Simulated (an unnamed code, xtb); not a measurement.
Stretching the Si2–H6 bond in H6SiSn (SMILES [SiH3][SnH3]) (multiplicity 1 held, fragments rigid). Energies count from the point at 1.482 Å.
Geometry at that point (charge 0, multiplicity 1):
```xyz
8

Sn    -0.61783     0.06128    -0.01104
Si     1.94433    -0.19286     0.03475
H     -1.31527    -0.97677    -1.18186
H     -1.06686     1.66907    -0.39603
H     -1.29898    -0.32715     1.51210
H      2.31126    -1.58930     0.36927
H      2.52737     0.71261     1.05295
H      2.51320     0.14743    -1.29082
```

```json
[
 {"level": "GFN2-xTB", "energy at R = 4.743 Å (eV)": "4.261", "cost": "-"},
 {"level": "R-HF/def2-SVP", "energy at R = 4.743 Å (eV)": "7.368", "cost": "-"},
 {"level": "U-HF/def2-SVP", "energy at R = 4.743 Å (eV)": "3.150", "cost": "-"},
 {"level": "U-MP2/def2-SVP", "energy at R = 4.743 Å (eV)": "3.746", "cost": "-"},
 {"level": "R-SCS-MP2/def2-SVP", "energy at R = 4.743 Å (eV)": "4.818", "cost": "-"},
 {"level": "U-SCS-MP2/def2-SVP", "energy at R = 4.743 Å (eV)": "3.851", "cost": "-"},
 {"level": "R-CCSD/def2-SVP", "energy at R = 4.743 Å (eV)": "4.258", "cost": "-"},
 {"level": "U-CCSD/def2-SVP", "energy at R = 4.743 Å (eV)": "3.851", "cost": "-"},
 {"level": "R-CCSD(T)/def2-SVP", "energy at R = 4.743 Å (eV)": "3.445", "cost": "-"},
 {"level": "U-CCSD(T)/def2-SVP", "energy at R = 4.743 Å (eV)": "3.859", "cost": "-"},
 {"level": "SC-NEVPT2 on CASSCF(2,2)/def2-SVP", "energy at R = 4.743 Å (eV)": "3.726", "cost": "×1"},
 {"level": "FIC-NEVPT4(SD) on CASSCF(2,2)/def2-SVP", "energy at R = 4.743 Å (eV)": "3.831", "cost": "×1"},
 {"level": "FIC-MRCISD on CASSCF(2,2)/def2-SVP", "energy at R = 4.743 Å (eV)": "3.829", "cost": "-"},
 {"level": "FIC-MRCISD+Q on CASSCF(2,2)/def2-SVP", "energy at R = 4.743 Å (eV)": "3.856", "cost": "×1"}
]
```

The rows run from 3.150 (U-HF/def2-SVP) to 7.368 eV (R-HF/def2-SVP). In def2-SVP the value moves R-HF 7.368, R-CCSD 4.258, R-CCSD(T) 3.445, a shift of -3.923 from R-HF to R-CCSD(T). At this distance restricted coupled cluster breaks down: R-CCSD ends too high and R-CCSD(T) too low beside FIC-MRCISD+Q (3.856 eV) and U-CCSD(T) (3.859 eV), which is a failure of the method on a closed-shell reference and not the bond's true energy.

Restricted levels (R-, RO-) in cc, def2 and unpolarised 6-31G sets keep to the state of the molecule at rest. U- levels take the lowest unrestricted solution at each point, which mixes spins at long bonds. Active spaces are followed from a long bond inwards. Curves can end on different states.

Correlated levels freeze the cores. Filled d and f shells under p-block atoms count as core.

Doubts at one or more of the structures used: a restricted determinant that unrestricted orbitals would lower (R-HF/def2-SVP, R-SCS-MP2/def2-SVP, R-CCSD/def2-SVP, R-CCSD(T)/def2-SVP); a spin-contaminated determinant (U-HF/def2-SVP, U-MP2/def2-SVP, U-SCS-MP2/def2-SVP, U-CCSD/def2-SVP, U-CCSD(T)/def2-SVP); other coupled-cluster roots lie near (R-CCSD/def2-SVP, R-CCSD(T)/def2-SVP); T1 above 0.05 (R-CCSD/def2-SVP, R-CCSD(T)/def2-SVP).

The values were computed with the unnamed code; xtb for the GFN methods. Values without a source in brackets are computed. In def2 rows elements past Kr take small-core potentials, without spin–orbit coupling. The GFN methods have no spin term and hold the electronic entropy of 300 K.

Costs are rough ratios of core time to FIC-NEVPT4(SD) on CASSCF(2,2)/def2-SVP (about 7 s over the structures, on one shared machine); a dash marks a level with no comparable run of its own.
